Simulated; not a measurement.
Total energies of `COc1ccc(-c2sc(-c3sc(-c4sc(-c5sc(-c6sc(-c7sc(-c8ccc(C(F)=C(F)F)cc8)c8c7OCCO8)c7c6OCCO7)c6c5OCCO6)c5c4OCCO5)c4c3OCCO4)c3c2OCCO3)cc1` from the program at PBE-D4/def2-SVP, gas phase (1 Eh = 27.2114 eV = 2625.5 kJ/mol). The reference geometry is relaxed at r2SCAN-D4/def2-SVP.

```json
{"state": "charge 0 singlet", "geometry": "reference", "energy (Eh)": "-5623.31819"}
{"state": "charge 1 doublet", "geometry": "reference", "energy (Eh)": "-5623.14395"}
{"state": "charge -1 doublet", "geometry": "reference", "energy (Eh)": "-5623.36295"}
{"state": "free C atom (triplet)", "geometry": "–", "energy (Eh)": "-37.75124"}
{"state": "free O atom (triplet)", "geometry": "–", "energy (Eh)": "-74.91467"}
{"state": "free S atom (triplet)", "geometry": "–", "energy (Eh)": "-397.80063"}
{"state": "free F atom (doublet)", "geometry": "–", "energy (Eh)": "-99.53976"}
{"state": "free H atom (doublet)", "geometry": "–", "energy (Eh)": "-0.49863"}
```

Single mean-field runs in def2-SVP are fitted with def2-universal-jkfit.

(1) Work out the vertical ionisation energy to the doublet.

(2) Work out the vertical electron affinity, to the doublet.

(3) Give the fundamental gap IE − EA, the Mulliken electronegativity (IE + EA)/2 and the hardness (IE − EA)/2.

(4) What is the binding energy per atom against free atoms?

(1) E(charge 1 doublet) − E(charge 0 singlet) = -5623.14395 − (-5623.31819) = 0.17424 Eh = 4.74 eV. For comparison, −ε of the highest occupied level is 3.57 eV at this level, 1.17 eV less.

(2) E(charge 0 singlet) − E(charge -1 doublet) = -5623.31819 − (-5623.36295) = 0.04476 Eh = 1.22 eV. The basis lacks diffuse functions, which makes affinities too small.

(3) From the values in Eh: IE − EA = 0.17424 − 0.04476 = 0.12948 Eh = 3.52 eV; (IE + EA)/2 = 2.98 eV; (IE − EA)/2 = 1.76 eV. The HOMO–LUMO gap of the same run is 1.34 eV, 2.18 eV smaller than the fundamental gap.

(4) Atoms: 51 × (-37.75124) + 13 × (-74.91467) + 6 × (-397.80063) + 3 × (-99.53976) + 35 × (-0.49863) = -5602.07906 Eh. Binding: -5602.07906 − (-5623.31819) = 21.23913 Eh = 577.95 eV, or 5.35 eV for each of 108 atoms (no zero-point energy, no counterpoise term).

Timing: 3 timed runs behind this (PBE-D4/def2-SVP single point; inputs of 108 atoms) took 8 to 13 s of wall time each, on one NVIDIA H100 GPU, with 11 threads of AMD EPYC 7R13. Launch command: `dft run in.yaml --threads 11 --pin off --events-out ev --progress --plain --max-ram 174080MiB --backend cuda --devices 0, --max-vram 75GiB`. The hosts were shared, so the times are rough. The program was a development build.
